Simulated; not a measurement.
Cost and result up the ladder for Mg(CN)2 (MgC₂N₂) (5 atoms). Charge 0, multiplicity 1. Geometry: PBE0-D4/def2-SVP.

```csv
atom,x (Å),y (Å),z (Å)
Mg1,0.004,-0.001,0.006
C2,1.625,-0.001,-1.221
N3,2.550,-0.004,-1.926
C4,-1.623,0.001,1.224
N5,-2.557,0.006,1.917
```

The program on 4 threads of AMD EPYC 7B13 on a shared host. Times are rough, and most runs start from the orbitals of an earlier one. CAM-B3LYP-D4/def2-TZVP serves as the yardstick here, not as an exact answer. Differences are given only for rows in sets of like size (and for xTB, whose basis is part of the method), since another set adds its own error. Binding counts from free atoms at the same level (Mg singlet, C triplet, N quartet; other spins of the atoms weren't run), without zero-point energy or a counterpoise term.

LC-ωPBE has ω = 0.4 bohr⁻¹. B3LYP takes the VWN-RPA correlation. HSE06 is defined as in plane-wave codes, on full-range PBE exchange. Correlated methods freeze 5 core orbitals; core or outer-core shells of Mg are correlated, in sets that lack core-valence functions.

Correlated methods converge slowly with the basis.

```tsv
level	functions	binding energy per atom (eV)	difference from CAM-B3LYP-D4/def2-TZVP (eV)
B3LYP-D4/6-31G	49	4.37	–
PBE-D4/def2-SVP	74	5.03	–
BHLYP-D4/def2-TZVP	156	4.42	-0.33
HF/def2-TZVP	156	2.95	-1.80
r2SCAN-D4/def2-TZVPD	183	4.73	-0.02
r2SCAN-D4/def2-TZVP	156	4.73	-0.02
CCSD(T)/def2-TZVPP	156	4.57	-0.18
PBE0-D4/def2-TZVP (with forces)	156	4.75	0.00
HSE06-D4/def2-TZVP	156	4.75	0.01
PBE-D4/def2-TZVPD	183	5.01	0.26
MP2/def2-TZVP	156	4.85	0.10
CAM-B3LYP-D4/def2-TZVP	156	4.75	0.00
LC-ωPBE/def2-TZVP	156	4.77	0.02
RPA@PBE/def2-TZVP	156	4.38	-0.37
```

(1) Estimate how long each takes.

## Answers

(1) PBE-D4/def2-SVP 0.5 s; HF/def2-TZVP 0.8 s; B3LYP-D4/6-31G 0.85 s; LC-ωPBE/def2-TZVP 0.95 s; HSE06-D4/def2-TZVP 1.1 s; PBE-D4/def2-TZVPD 1.1 s; BHLYP-D4/def2-TZVP 1.1 s; MP2/def2-TZVP 1.3 s; r2SCAN-D4/def2-TZVP 1.3 s; CAM-B3LYP-D4/def2-TZVP 1.3 s; PBE0-D4/def2-TZVP (with forces) 1.4 s; r2SCAN-D4/def2-TZVPD 2 s; RPA@PBE/def2-TZVP 2.2 s; CCSD(T)/def2-TZVPP 20 s. On shared hardware such times vary by a factor of up to 3.
